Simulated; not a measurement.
A set of 12 reactions (ligand exchange), with CCSD(T)/CBS values in kJ/mol:

```json
{"reaction": "`Cl[BH][GaH2]` + `CCO` → `CCOBCl` + `[GaH3]`", "ΔE": "-158.4"}
{"reaction": "`[SnH3][CH]1C[SiH2]1` + `OC(F)(F)F` → `FC(F)(F)[O][SnH3]` + `C1C[SiH2]1`", "ΔE": "-45.9"}
{"reaction": "`[NH2][Ga]([Cl])[Cl]` + HBr → `[NH2][Ga]([Cl])[Br]` + HCl", "ΔE": "-12.3"}
{"reaction": "`C[S][Mg][Cl]` + NH₃ → `[NH2][Mg][Cl]` + CH₃SH", "ΔE": "56.5"}
{"reaction": "`F[SiH]1CN1` + H₂S → `S[SiH]1CN1` + H–F", "ΔE": "68.6"}
{"reaction": "`[CH3][SbH][C](C)=O` + NH₃ → `[CH3][SbH][NH2]` + `CC=O`", "ΔE": "6.8"}
{"reaction": "`[NH2][Ga]([Cl])[Cl]` + CH₃NH₂ → `C[NH][Ga]([Cl])[Cl]` + NH₃", "ΔE": "-5.3"}
{"reaction": "`BOCO[SiH3]` + `OC(F)(F)F` → `FC(F)(F)O[SiH3]` + `BOCO`", "ΔE": "-1.5"}
{"reaction": "`F[SiH2]SS` + NH₃ → `N[SiH2]SS` + H–F", "ΔE": "74.6"}
{"reaction": "`[NH2][Hf]([F])([F])[Cl]` + HCl → `[F][Hf]([F])([Cl])[Cl]` + NH₃", "ΔE": "-89.0"}
{"reaction": "`N#C[SiH2]N[SiH3]` + HCl → `N#C[SiH2]Cl` + `N[SiH3]`", "ΔE": "-21.0"}
{"reaction": "`B[SiH2]OBF` + `[NH2][GaH2]` → `B[NH][GaH2]` + `FBO[SiH3]`", "ΔE": "-157.0"}
```

Gas-phase electronic energies from the program, PBE0-D4/def2-TZVP geometries. CCSD(T)/CBS adds triple-zeta CCSD(T) − MP2 to the extrapolated MP2 energy (def2 sets, frozen cores). This one scheme is used for every species. Functionals use def2-TZVPP. B3LYP here is the variant with VWN-RPA as its local correlation; programs differ in this. def2 core potentials past Kr. For Br, Ga, Hf, Mg, Sb, Sn outer-core shells are correlated without core-valence functions, which leaves a few kJ/mol of doubt a bond. Scalar relativity is left out up to krypton. One conformer a species, not always the lowest.

Question: Give the mean, mean absolute and largest difference (level minus CCSD(T)/CBS, kJ/mol) for: r2SCAN-D4, PBE0-D4, ωB97X-V, ωB97M-V, PBE, r2SCAN, B3LYP, HF/def2-TZVPP, MP2/def2-TZVPP, CCSD/def2-TZVPP, HF/def2-QZVPP, MP2/def2-QZVPP, SCS-MP2/def2-QZVPP, MP2/CBS(def2). (An estimate is asked.)

Answer: Computed: 
```
             level  mean  mean absolute  largest
         r2SCAN-D4  -0.4            3.7     -8.6
           PBE0-D4   0.0            2.6     -7.2
           ωB97X-V  -1.0            4.1    -10.1
           ωB97M-V  -1.2            3.9    -10.0
               PBE   0.6            3.7     -9.7
            r2SCAN  -0.4            4.0     -9.3
             B3LYP  -0.9            6.0    -14.9
     HF/def2-TZVPP  -2.4           11.2     27.0
    MP2/def2-TZVPP  -1.6            3.3    -12.1
   CCSD/def2-TZVPP   0.1            3.2      8.0
     HF/def2-QZVPP  -2.6           11.8     28.9
    MP2/def2-QZVPP  -1.7            3.0     -9.6
SCS-MP2/def2-QZVPP  -1.6            3.2     -8.5
     MP2/CBS(def2)  -1.7            3.0     -7.7
```

The largest T1 diagnostic in the set is 0.015, for `[CH3][SbH][C](C)=O` (customary mark 0.02).

CCSD(T)/CBS is a level of theory with its own doubt, and the functionals carry their triple-zeta basis error, so these figures describe this set and don't rank the functionals.

Wall-clock times of runs on species here (2 to 12 atoms): PBE0-D4/def2-TZVPP single point (39 runs), 0.15 to 5.5 s each; wB97X-V/def2-TZVPP single point (39 runs), 0.4 to 16 s each; wB97M-V/def2-TZVPP single point (39 runs), 0.55 to 24 s each; CCSD(T)/def2-QZVPP single point (9 runs), 0.75 to 49 s each; PBE0-D4/def2-TZVP relaxation (39 runs), 0.6 to 71 s each; PBE0-D4/def2-TZVP vibrational analysis (37 runs), 1.2 s to 3.2 min each. They ran on 2 to 4 threads of various AMD EPYC, Arm Neoverse and Intel Xeon processors (where recorded). Some hosts were shared with other jobs. The program was a development build.
